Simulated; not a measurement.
Input (CCSD(T)/STO-3G):

Input:
```yaml
crystal:
  periodic: [false, false, false]
  atoms:
    - {symbol: B, position_ang: [0.11956204, 0.20438511, 0.05739984]}
    - {symbol: H, position_ang: [-1.03969664, -0.32502172, 0.16632257]}
    - {symbol: H, position_ang: [-0.18756538, -0.93286924, 0.55573881]}
    - {symbol: H, position_ang: [0.62945182, 0.23596541, -1.00906060]}
basis:
  gaussian:
    orbitals: STO-3G
magnetization: {spin_polarized: true, initial_magnetization: 2}
correlation: {method: ccsd_t, electrons: outside_noble_gas}
```

Output:

```
WARN dft: RAYON_NUM_THREADS=1 ignored (pool sized by the plan → 1); use --threads N
Functional definition: HF
integrals: 0.00 GiB planned
100 factors; integrals over basis functions are off by at most 1.2e-5 eV
mean field: 0.03 GiB planned
mean field evaluation 1: about -703.0259 eV, gradient 7.7e0 eV
mean field evaluation 2: about -703.0489 eV, gradient 7.6e0 eV
mean field evaluation 4: about -703.9480 eV, gradient 8.3e-1 eV
mean field evaluation 8: about -703.9622 eV, gradient 1.9e-5 eV
mean field evaluation 16: about -703.9498 eV, gradient 4.5e-2 eV
mean field -703.96218437 eV, -25.8701331128 hartree, gradient 1.2e-6 eV, S^2 2.003498; 0 other end points of the search recorded, 0 dependent functions left out
1 core orbitals not correlated
reference -703.96218437 eV, -25.8701331128 hartree; 4, 2 occupied and 3, 5 virtual orbitals, 100 factors
second order -0.83807597 eV of doubles, -0.00000000 eV of singles
coupled cluster: 0.03 GiB planned
cycle   1  -1.12360577 eV  change   -2.9e-1 eV  update   4.4e-2
cycle   2  -1.29489944 eV  change   -1.7e-1 eV  update   1.8e-2
cycle   3  -1.29966123 eV  change   -4.8e-3 eV  update   3.7e-3
cycle   4  -1.30161200 eV  change   -2.0e-3 eV  update   8.9e-4
cycle   5  -1.30092151 eV  change    6.9e-4 eV  update   2.4e-4
cycle   6  -1.30134253 eV  change   -4.2e-4 eV  update   7.2e-5
cycle   7  -1.30116825 eV  change    1.7e-4 eV  update   2.1e-5
cycle   8  -1.30121883 eV  change   -5.1e-5 eV  update   6.9e-6
cycle   9  -1.30121682 eV  change    2.0e-6 eV  update   1.2e-6
perturbative correction -0.01053538 eV, -0.0003871681 hartree
Total energy: -705.27393657 eV, -25.9183391169 hartree
```
